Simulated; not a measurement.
The francium ion Fr6+, configuration [Xe] 4f14 5d10 6p1 6d2 (not the ground configuration). Calculated with a radial shooting solver on a logarithmic mesh with Libxc functionals: Dirac Kohn-Sham, exchange-only LDA, spin-unpolarised, spherical densities, point nucleus; open shells are shared between the two j in proportion to 2j + 1.

Unscreened Slater integrals over Kohn-Sham orbitals (cm^-1). Large and small components are both included. Empty in this configuration: 6s1/2.

integral          value
F0(6d5/2,6d5/2)   82666
F2(6d5/2,6d5/2)   45277
F4(6d5/2,6d5/2)   31284
F0(6d5/2,6d3/2)   83487
F2(6d5/2,6d3/2)   45704
G2(6d5/2,6d3/2)   45622
G4(6d5/2,6d3/2)   31519
F0(6d5/2,6p3/2)   90597
F2(6d5/2,6p3/2)   46752
G1(6d5/2,6p3/2)   52504
G3(6d5/2,6p3/2)   33805
F0(6d5/2,6p1/2)   92936
G3(6d5/2,6p1/2)   28499
F0(6d5/2,6s1/2)   95085
G2(6d5/2,6s1/2)   27047
F0(6d3/2,6d3/2)   84347
F2(6d3/2,6d3/2)   46213
F0(6d3/2,6p3/2)   91830
F2(6d3/2,6p3/2)   47982
G1(6d3/2,6p3/2)   55623
G3(6d3/2,6p3/2)   35676
F0(6d3/2,6p1/2)   94310
G1(6d3/2,6p1/2)   47135
F0(6d3/2,6s1/2)   96583
G2(6d3/2,6s1/2)   29995
F0(6p3/2,6p3/2)  103180
F2(6p3/2,6p3/2)   57015
F0(6p3/2,6p1/2)  107330
G2(6p3/2,6p1/2)   56971
F0(6p3/2,6s1/2)  111200
G1(6p3/2,6s1/2)   68523
F0(6p1/2,6p1/2)  112380
F0(6p1/2,6s1/2)  117140
G1(6p1/2,6s1/2)   80773
F0(6s1/2,6s1/2)  122850

Timing: the calculation behind this took 0.2 s of wall time on one thread of Arm Neoverse V2. The host was shared with other jobs, which can slow a run.
